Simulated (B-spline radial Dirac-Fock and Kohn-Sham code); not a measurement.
**Core and valence levels of Re⁷⁺**

System: the Re⁷⁺ ion, 1s2 2s2 2p6 3s2 3p6 3d10 4s2 4p6 4d10 4f14 5s2 5p6, inside a Watson sphere of charge -7 and radius 2.2 Å (a model of the Madelung potential; inside it an electron's potential energy is raised by 45.8 eV); nuclear rms radius 5.3698 fm (A = 187).

The computed values come from a B-spline atomic structure program: Dirac-Fock ΔSCF + Breit + QED. Electron correlation is not included. Energies are counted from the vacuum level.

All terms are in eV, carry their sign (relaxation lowers the binding energy) and add up to the binding energy; ⟨r⟩ is the mean radius of the orbital in the initial state.

| subshell | −ε (Koopmans) | relaxation | Breit | self-energy | vacuum polarisation | binding energy | ⟨r⟩ (bohr) |
| --- | --- | --- | --- | --- | --- | --- | --- |
| 1s | 72190.3 | -85.44 | -239.62 | -155.67 | 29.97 | 71739.5 | 0.018 |
| 2s | 12697.6 | -49.76 | -26.89 | -22.55 | 4.08 | 12602.4 | 0.076 |
| 2p1/2 | 12125.4 | -54.30 | -44.51 | -0.22 | 0.19 | 12026.5 | 0.063 |
| 2p3/2 | 10682.8 | -51.10 | -26.82 | -1.68 | -0.15 | 10603.1 | 0.071 |
| 3s | 3041.9 | -26.73 | -4.87 | -5.18 | 0.91 | 3006.0 | 0.196 |
| 3p1/2 | 2787.7 | -27.77 | -8.36 | -0.15 | 0.04 | 2751.5 | 0.187 |
| 3p3/2 | 2469.7 | -26.07 | -4.64 | -0.42 | -0.04 | 2438.5 | 0.202 |
| 3d3/2 | 2048.7 | -28.82 | -3.60 | 0.37 | -0.04 | 2016.6 | 0.177 |
| 3d5/2 | 1980.4 | -28.21 | -2.28 | 0.19 | -0.04 | 1950.0 | 0.181 |
| 4s | 708.3 | -9.27 | -1.00 | -1.25 | 0.22 | 697.0 | 0.441 |
| 4p1/2 | 601.2 | -9.12 | -1.73 | -0.02 | 0.01 | 590.3 | 0.446 |
| 4p3/2 | 526.2 | -8.03 | -0.84 | -0.08 | -0.01 | 517.3 | 0.477 |
| 4d3/2 | 350.0 | -7.74 | -0.48 | 0.09 | -0.01 | 341.9 | 0.494 |
| 4d5/2 | 335.9 | -7.39 | -0.21 | 0.06 | -0.01 | 328.4 | 0.505 |
| 4f5/2 | 112.4 | -6.53 | 0.10 | 0.06 | -0.01 | 106.0 | 0.562 |
| 4f7/2 | 109.7 | -6.33 | 0.20 | 0.05 | -0.01 | 103.6 | 0.569 |
| 5s | 148.2 | -0.97 | -0.17 | -0.23 | 0.04 | 146.8 | 1.022 |
| 5p1/2 | 110.8 | -0.89 | -0.26 | 0.01 | 0.00 | 109.6 | 1.096 |
| 5p3/2 | 97.99 | -0.71 | -0.11 | 0.00 | 0.00 | 97.16 | 1.171 |

For the deepest level, K (1s), the Breit terms make up -0.334 % of the binding energy, QED -0.175 % and orbital relaxation -0.119 %.
